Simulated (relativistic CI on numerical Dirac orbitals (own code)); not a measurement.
**Rg93+: sensitivity of the levels to the model**

Base calculation: Dirac-Coulomb-Breit CI, separate exchange-only KLI orbitals for each configuration, model QED (radiative potential, 1s self-energy scaled to tabulated hydrogen-like ionisation energies up to Z = 110 and extrapolated), unscaled Slater integrals.

CI space (outside the closed core [Ne]): 3s2 3p6, 3s2 3p5 3d, 3s 3p6 3d, 3s2 3p5 4s, 3s2 3p5 4p, 3s2 3p5 4d, 3s2 3p5 4f, 3s 3p6 4s, 3s 3p6 4p, 3p6 3d 4p, 3s2 3p5 5s, 3s 3p6 4d, 3s 3p6 4f, 3s2 3p5 5p, 3s2 3p5 5d, 3s2 3p5 5f, 3s2 3p5 5g, 3s2 3p5 6s, 3s2 3p5 6p, 3s 3p6 5s, 3s2 3p5 6d, 3s 3p6 5p, 3p6 3d2, 3p5 3d3, 3p5 3d2 4s, 3p5 3d2 4p, 3p5 3d2 4d, 3p5 3d2 4f, 3p6 3d 4s, 3p5 3d 4s2, 3p5 3d 4s 4p, 3p5 3d 4s 4d, 3p5 3d 4s 4f. Double excitations out of closed p, d and f shells are left out; levels of such configurations are missing from the list, as are those of other unlisted configurations, and high levels can miss mixing partners. These lack a partner that the ground configuration has and come out too high: 3s2 3p5 5s, 3s2 3p5 5p, 3s2 3p5 5d, 3s2 3p5 5f, 3s2 3p5 5g.

The lowest level and the first level of each name with at least 55 % of one term (blank where a level has no safe partner in the second run):

| Level | Base (eV) | Shift (eV) |
| --- | --- | --- |
| 3s2 3p6 1S_0 | 0.00 | 0.00 |
| 3s2 3p5 3d 3P°_0 | 407.99 | -1.45 |
| 3s2 3p5 3d 3P°_1 | 429.27 | -1.46 |
| 3s2 3p5 3d 3F°_4 | 925.22 | -1.37 |
| 3s2 3p5 3d 3D°_3 | 953.99 | -1.49 |
| 3s2 3p5 3d 1P°_1 | 1003.16 | -1.50 |
| 3s2 3p5 3d 3F°_2 | 3199.89 | -1.39 |
| 3s 3p6 3d 3D_1 | 3621.52 | -0.85 |
| 3s 3p6 3d 3D_2 | 3634.92 | -0.89 |
| 3s 3p6 3d 3D_3 | 4128.36 | -0.91 |
| 3s 3p6 3d 1D_2 | 4154.78 | -0.91 |
| 3s2 3p5 4s 3P°_2 | 5630.26 |  |
| 3s2 3p5 4s 1P°_1 | 5637.76 |  |
| 3s2 3p5 4p 3D_3 | 6875.12 |  |

At this charge energies of transitions that change n are usually good to better than 1 %, and those within a shell (Δn = 0) to a few per cent.

(1) One thing was changed in a second run, which moved the levels as shown. Which?
A. Breit term removed
B. QED terms removed
C. only the first 3 configurations
D. P86 correlation estimate

## Answers

(1) C. Only the first 3 configurations. With fewer configurations the levels that remain lose their mixing partners.

LS names give the leading component of a level, which can be under half, so a name can repeat, a term be missing and a line seem to break the LS rules.

Timing: of two timed runs behind this, the shorter took 0.1 s of wall time and the longer 4.8 s, on one thread of Intel Xeon Platinum 8375C (Ice Lake). The hosts were shared with other jobs, which can slow a run.
